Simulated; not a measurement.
Reactions of `[Cl][InH][SeH]`.

Program: an electronic-structure code. Geometries: PBE0-D4/def2-TZVP. ΔE: electronic, gas phase. CCSD(T)/CBS is the MP2 limit (def2-TZVPP, def2-QZVPP) plus CCSD(T) − MP2 in def2-TZVPP, frozen cores. Double bonds are as drawn, so ΔE can hold a change between cis and trans. DFT in def2-TZVPP. def2 core potentials past Kr. For Ga, Ge, Hf, I, In, Mg, Se, Sn outer-core shells are correlated without core-valence functions, which leaves a few kJ/mol of doubt a bond. Scalar relativity is left out up to krypton. One conformer a species, not always the lowest.

```tsv
reaction	ωB97M-V (kcal/mol)	HF/CBS(def2) (kcal/mol)	PBE0-D4 (kcal/mol)	ωB97X-V (kcal/mol)	CCSD(T)/CBS(def2) (kcal/mol)
`[Cl][InH][SeH]` + `[InH3]` → `[SeH][InH2]` + `[Cl][InH2]`	-2.8	-2.8	-2.8	-2.8	-3.0
`[Cl][InH][SeH]` + `C=C[SiH](C)O[SiH3]` → `[CH3][In]([Cl])[SeH]` + `C=C[SiH2]O[SiH3]`	5.1	4.6	5.0	4.8	3.2
`[Cl][InH][SeH]` + `[CH3][GeH]([Cl])[I]` → `[Cl][InH][I]` + `[CH3][GeH]([Cl])[SeH]`	-1.8	-2.9	-1.7	-2.0	-1.9
`[Cl][InH][SeH]` + `[Cl][SnH2][Cl]` → `[Cl][InH][Cl]` + `[Cl][SnH2][SeH]`	1.4	1.3	1.5	1.4	1.4
`[Cl][InH][SeH]` + `C[CH2][Mg][Cl]` → `[Cl][In]([Cl])[SeH]` + `C[CH2][MgH]`	24.4	25.0	24.0	24.2	24.7
`[Cl][InH][SeH]` + `[NH2][GaH2]` → `[GaH2][SeH]` + `[NH2][InH][Cl]`	8.3	9.2	8.3	8.1	8.5
`[Cl][InH][SeH]` + `CC[Se]C` → `C[Se][InH][Cl]` + `CC[SeH]`	1.4	2.2	1.2	1.5	1.1
`[Cl][InH][SeH]` + `Cl[SiH2][SeH]` → `[SeH][SiH2][SeH]` + `[Cl][InH][Cl]`	5.6	5.4	5.1	5.1	5.7
`[Cl][InH][SeH]` + `O[SiH2]/C=C/Cl` → `O[SiH2]/C=C/[SeH]` + `[Cl][InH][Cl]`	-4.6	-6.4	-4.0	-4.9	-4.6
`[Cl][InH][SeH]` + `CC(C)[NH][Hf]([Cl])([Cl])[Cl]` → `[Cl][Hf]([Cl])([Cl])[SeH]` + `CC(C)[NH][InH][Cl]`	20.7	22.2	20.5	20.8	18.5
```

Largest T1 diagnostic: 0.014, for `[NH2][GaH2]`.

Wall times of runs on species here (4 to 16 atoms): PBE0-D4/def2-TZVPP single point (29 runs), 0.45 to 12 s each on 2 to 5 threads, plus one NVIDIA H100 GPU for 3 of the runs; PBE0-D4/def2-TZVP vibrational analysis (26 runs), 5.5 s to 7.6 min each on 2 to 5 threads, plus one NVIDIA H100 GPU for 2 of the runs. They ran on various AMD EPYC, Arm Neoverse and Intel Xeon processors (where recorded). Some hosts and some GPUs were shared, and the program was a development build.
